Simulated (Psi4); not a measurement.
C₂Cl₂O₂Pt, triplet, at a GFN2-xTB geometry (such geometries of metal compounds can be far from the true shape) (the multiplicity is a formal guess) (core potentials on Pt).

Here is a job for Psi4.
```
memory 2 GB

molecule {
0 3
Pt    0.15916785   -0.04136795    0.24333442
Cl    1.04635049   -0.39351998   -1.99947113
Cl   -2.16722354    0.68483650    0.28589021
O     1.12314402    2.85577574    0.23180675
C     0.83665495    1.76480619    0.34373664
O    -0.69121357   -2.96803509    0.42852475
C    -0.30593730   -1.90274047    0.46761986
}

set {
  basis def2-tzvp
  reference uhf
}

energy('scf')
print_variables()
```

Question: Predict the number of basis functions from HF/def2-TZVP in Psi4 1.11.

Answer: 238

Question: What dipole moment does HF/def2-TZVP give?

Answer: 5.39 D

Question: Predict the total energy from HF/def2-TZVP.

Answer: -1263.046600 Ha

Question: What <S^2> does HF/def2-TZVP give?

Answer: 2.029

Question: Give the nuclear repulsion energy at the level HF/def2-TZVP.

Answer: 485.5434 Eh

These values belong to the state on which the SCF converged, which isn't shown to be the lowest.
